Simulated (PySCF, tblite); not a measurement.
Isomers of [C7H9F]+ (charge +1 and doublet state), one GFN2-xTB conformer each. Single-point energies are computed at B3LYP/pcH-1 (PySCF, gas phase, no added dispersion term), electronic only. GFN2-xTB treats the open shell by occupation alone, and not every SCF solution was tested for stability.

```csv
SMILES,GFN2-xTB relative energy (kcal/mol)
C=C([CH][CH2+])C(=C)CF,43.1
C[C@H]1C=C(F)C[CH][CH+]1,0.0
```

Conformers: `[CH2:1]=[C:2]([CH:3][CH2+:4])[C:5](=[CH2:6])[CH2:7][F:8]` (charge +1 and doublet state) with C1–C2–C3–C4 -13°, C2–C3–C4–H 177° and -3°, C1–C2–C5–C6 141°, C2–C5–C7–F8 -10°.

Q: What does B3LYP/pcH-1 give for the same structures?

A: 
```json
{"SMILES": "C[C@H]1C=C(F)C[CH][CH+]1", "B3LYP/pcH-1 E (Eh)": "-371.68656", "B3LYP/pcH-1 (kcal/mol)": "0.0", "GFN2-xTB (kcal/mol)": "0.0", "point group": "C1"}
{"SMILES": "C=C([CH][CH2+])C(=C)CF", "B3LYP/pcH-1 E (Eh)": "-371.65347", "B3LYP/pcH-1 (kcal/mol)": "20.8", "GFN2-xTB (kcal/mol)": "43.1", "point group": "C1"}
```

Both levels put the same isomer lowest. 

Q: What happens when harmonic zero-point energies from GFN2-xTB frequencies are added?

A: 
```json
{"SMILES": "C[C@H]1C=C(F)C[CH][CH+]1", "ZPE (kcal/mol)": "85.0", "electronic (kcal/mol)": "0.0", "with ZPE (kcal/mol)": "0.0"}
{"SMILES": "C=C([CH][CH2+])C(=C)CF", "ZPE (kcal/mol)": "82.5", "electronic (kcal/mol)": "20.8", "with ZPE (kcal/mol)": "18.2"}
```

The zero-point energies span 2.5 kcal/mol. The order is unchanged.

Wall-clock times with 17 atoms in the input: PySCF (2 runs), 67 s to 2.9 min each. They ran on one thread of Arm Neoverse V2 or Intel Xeon at 2.5 GHz. Each time covers all that its run computed. The hosts were shared with other jobs, which can slow a run.
